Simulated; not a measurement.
All-electron atom: Ta III in [Kr] 4d10 4f14 5s1.75 5p6 5d3 6p0.25 (fractional occupations, a model configuration). Method: scalar-relativistic Kohn-Sham, SOGGA, spin-polarised, spherical densities, point nucleus; open shells are filled with parallel spins first (spin-orbit coupling, left out, can overturn this in heavy ions); computed with a radial shooting solver on a logarithmic mesh with Libxc functionals.

Local quantities along the radius. ELF = 1/(1 + alpha^2) is the electron localisation function; alpha = (tau - tau_W)/tau_unif compares the Pauli kinetic energy density with that of the uniform gas (summed over spins); 4 pi r^2 rho is in e/bohr; s = |grad rho|/(2 (3 pi^2)^(1/3) rho^(4/3)) is the reduced gradient. tau is taken from the large components.

r (bohr)	ELF	alpha	4 pi r^2 rho	s
0.001482	0.999	0.02550	13.16	0.7355
0.002025	0.999	0.02869	20.60	0.6577
0.002745	0.999	0.03387	30.98	0.6092
0.00375	0.998	0.04295	45.29	0.5837
0.005082	0.997	0.05886	62.29	0.5806
0.006943	0.992	0.09076	80.49	0.6001
0.009409	0.976	0.1579	94.48	0.6414
0.01285	0.905	0.3235	99.62	0.6988
0.01742	0.665	0.7102	94.58	0.7251
0.0238	0.366	1.317	88.29	0.5994
0.03225	0.383	1.270	96.65	0.3522
0.04407	0.646	0.7397	121.5	0.2876
0.05972	0.738	0.5965	133.6	0.3971
0.08159	0.502	0.9961	114.3	0.4844
0.1106	0.360	1.335	103.5	0.2878
0.1511	0.659	0.7198	121.0	0.2466
0.2047	0.663	0.7125	102.4	0.4664
0.2797	0.265	1.664	63.12	0.4032
0.3791	0.572	0.8653	70.32	0.1676
0.5178	0.696	0.6604	64.40	0.3938
0.7018	0.427	1.159	33.74	0.5872
0.9588	0.384	1.267	18.02	0.5043
1.299	0.591	0.8326	11.12	0.6230
1.775	0.461	1.081	4.722	0.9983
2.406	0.212	1.927	1.506	1.463
3.287	0.093	3.131	0.4148	2.160
4.455	0.034	5.325	0.09393	3.792
6.086	0.007	11.93	0.01170	9.174
8.248	0.000	54.31	0.0005463	32.53

On this mesh the ELF has minima near r = 0.028, 0.11, 0.28, 0.82 bohr, which separate the shells, and maxima near 0.060 (0.74), 0.18 (0.73), 0.44 (0.70), 1.3 (0.59).

Timing: the calculation behind this took 0.33 s of wall time on one thread of Arm Neoverse V2. The host was shared with other jobs.
